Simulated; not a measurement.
Species: Si14H20 nanodot (charge 0, multiplicity 1).

Task: Estimate the HOMO, LUMO, HOMO–LUMO gap, vertical ionisation energy (Delta-SCF) and dipole moment that the program with PBE0-D3(BJ)/def2-SVP // PBE-D3(BJ)/def2-SVP returns for this input.

Result: 
| Quantity | Value |
|---|---|
| HOMO | -7.34 eV |
| LUMO | -1.25 eV |
| HOMO–LUMO gap | 6.09 eV |
| vertical ionisation energy (Delta-SCF) | 8.49 eV |
| dipole moment | 0.00 D |
